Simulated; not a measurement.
Reactions of `[CH3][Y]([F])[Cl]`.

Isolated molecules relaxed with PBE0-D4/def2-TZVP; ΔE leaves out vibrations. CCSD(T)/CBS is the MP2 limit (def2-TZVPP, def2-QZVPP) plus CCSD(T) − MP2 in def2-TZVPP, frozen cores. This one scheme is used for every species. Functionals use def2-TZVPP. Elements past krypton have def2 core potentials. For Y outer-core shells are correlated without core-valence functions, which leaves a few kJ/mol of doubt a bond. One conformer a species, not always the lowest.

```csv
reaction,PBE-D4 (kcal/mol),ωB97M-V (kcal/mol),B2PLYP (kcal/mol),B97M-V (kcal/mol)
`[CH3][Y]([F])[Cl]` + H₂O → `[CH3][Y]([OH])[F]` + HCl,12.8,13.3,12.8,14.4
`[CH3][Y]([F])[Cl]` + CH₄ → `[CH3][Y]([CH3])[F]` + HCl,60.6,63.3,64.1,64.4
`[CH3][Y]([F])[Cl]` + H₂O → `[OH][Y]([F])[Cl]` + CH₄,-48.6,-49.9,-51.5,-50.7
`[CH3][Y]([F])[Cl]` + NH₃ → `[CH3][Y]([NH2])[F]` + HCl,30.7,32.1,31.9,33.7
`[CH3][Y]([F])[Cl]` + CH₃OH → `C[O][Y]([CH3])[F]` + HCl,11.4,12.9,11.9,13.3
`[CH3][Y]([F])[Cl]` + NH₃ → `[NH2][Y]([F])[Cl]` + CH₄,-31.5,-31.6,-33.0,-31.9
`[CH3][Y]([F])[Cl]` + HCl → `[F][Y]([Cl])[Cl]` + CH₄,-59.7,-61.3,-62.4,-63.1
`[CH3][Y]([F])[Cl]` + CH₄ → `[CH3][Y]([CH3])[Cl]` + H–F,62.3,63.5,64.7,65.0
`[CH3][Y]([F])[Cl]` + H–F → `[F][Y]([F])[Cl]` + CH₄,-61.6,-62.1,-63.5,-64.2
`[CH3][Y]([F])[Cl]` + HCl → `[CH3][Y]([Cl])[Cl]` + H–F,2.0,0.7,0.9,1.0
```

(1) Give the CCSD(T)/CBS values in the same order. (Estimate.)

Largest T1 diagnostic: 0.014, for `C[O][Y]([CH3])[F]`.

Results:

(1) Computed: 14.2, 63.4, -49.1, 32.3, 12.9, -31.3, -61.4, 61.9, -60.7, -1.0 kcal/mol.

Wall times of runs on species here (2 to 11 atoms): PBE-D4/def2-TZVPP single point (17 runs), 0.2 to 3.5 s each; B97M-V/def2-TZVPP single point (17 runs), 0.45 to 14 s each; MP2/def2-QZVPP single point (11 runs), 3.4 to 14 s each; PBE0-D4/def2-TZVP vibrational analysis (17 runs), 0.8 to 99 s each. They ran on 2 to 4 threads of various AMD EPYC, Arm Neoverse and Intel Xeon processors (where recorded). Some hosts were shared, so the times are rough. The program was a development build.
